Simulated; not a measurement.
Pt+, configuration [Xe] 4f14 5d9. All-electron calculation, non-relativistic Kohn-Sham, SOGGA, spin-unpolarised, spherical densities, point nucleus; relativity is left out, which matters for an element this heavy. Program: a radial shooting solver on a logarithmic mesh with Libxc functionals.

Local quantities along the radius. ELF = 1/(1 + alpha^2) is the electron localisation function; alpha = (tau - tau_W)/tau_unif compares the Pauli kinetic energy density with that of the uniform gas.

r (bohr)	ELF	alpha
0.0008612	0.999	0.02312
0.001149	0.999	0.02455
0.001532	0.999	0.02661
0.002043	0.999	0.02963
0.002725	0.999	0.03420
0.003635	0.998	0.04145
0.004848	0.997	0.05358
0.006466	0.994	0.07542
0.008624	0.986	0.1185
0.0115	0.957	0.2128
0.01534	0.841	0.4356
0.02046	0.544	0.9157
0.02729	0.334	1.413
0.0364	0.435	1.139
0.04855	0.671	0.7002
0.06423	0.694	0.6641
0.08567	0.457	1.089
0.1143	0.409	1.202
0.1524	0.663	0.7123
0.2033	0.598	0.8200
0.2711	0.288	1.571
0.3616	0.604	0.8099
0.4823	0.710	0.6395
0.6433	0.394	1.240
0.8579	0.347	1.371
1.144	0.679	0.6872
1.526	0.609	0.8006
2.036	0.336	1.407
2.715	0.120	2.702
3.621	0.025	6.274
4.83	0.002	21.37

On this mesh the ELF has minima near r = 0.027, 0.099, 0.27, 0.74 bohr, which separate the shells, and maxima near 0.056 (0.72), 0.18 (0.70), 0.42 (0.72), 1.3 (0.69).

Self-consistent cycle (total energy in hartree, residual of the potential): 1: -17320.58464, 8e+00; 2: -17327.90656, 4e+00; 3: -17329.58306, 1e+00; 4: -17329.56399, 7e-01; 5: -17329.63364, 1e-01; 6: -17329.63874, 3e-02; 7: -17329.63890, 7e-03; 8: -17329.63891, 3e-03; 9: -17329.63891, 7e-05; 10: -17329.63891, 4e-05; 11: -17329.63891, 6e-06; 12: -17329.63891, 2e-07; 13: -17329.63891, 2e-08.

The calculation behind this took 0.11 s of wall time on one thread (processor not recorded).
